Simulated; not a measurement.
Consider the cleavage of the Si–Ga bond: `C#C[SiH2][GaH2]` + PH₃ → `C#C[SiH2]P` + `[GaH3]`.

Computed with an electronic-structure code on PBE0-D4/def2-TZVP structures; ΔE is electronic, products minus reactants. CCSD(T)/CBS is the MP2 limit (def2-TZVPP, def2-QZVPP) plus CCSD(T) − MP2 in def2-TZVPP, frozen cores. This one scheme is used for every species. Functionals use def2-TZVPP. HSE06 is defined as in plane-wave codes. For Ga outer-core shells are correlated without core-valence functions, which leaves a few kJ/mol of doubt a bond. Scalar relativity is left out up to krypton. Each species was taken in one conformer, which may not be the lowest.

**Question.** Is it downhill or uphill in electronic energy at CCSD(T)/CBS, and by how much? (Best estimate.)

**Answer.** Computed: Nearly level: ΔE = -0.4 kcal/mol.

**Question.** What do these levels give: PBE0-D4, ωB97X-V, PBE-QIDH, HSE06, CCSD/def2-TZVPP, HF/def2-QZVPP? (Estimate.)

**Answer.** The calculation gave: PBE0-D4 -0.3, ωB97X-V -1.0, PBE-QIDH -1.0, HSE06 -0.1, CCSD/def2-TZVPP 0.1, HF/def2-QZVPP -1.1 kcal/mol.

Largest T1 diagnostic among the species: 0.014.

At CCSD(T), def2-SVP lies +0.9 kcal/mol from the extrapolated value and def2-TZVPP +0.3 kcal/mol. From BLYP to BHLYP (50 % exact exchange), in def2-TZVPP and without D4, ΔE moves by −1.2 kcal/mol.

Wall times of runs on species here (4 to 9 atoms): CCSD(T)/def2-SVP single point (4 runs), 0.2 to 7.5 s each; wB97X-V/def2-TZVPP single point (4 runs), 2 to 14 s each; MP2/def2-QZVPP single point (2 runs), 26 to 35 s each; PBE0-D4/def2-TZVP vibrational analysis (4 runs), 8.5 s to 3.6 min each. They ran on 2 threads of Arm Neoverse V1 (where recorded). Some hosts were shared, so the times are rough. The program was a development build.
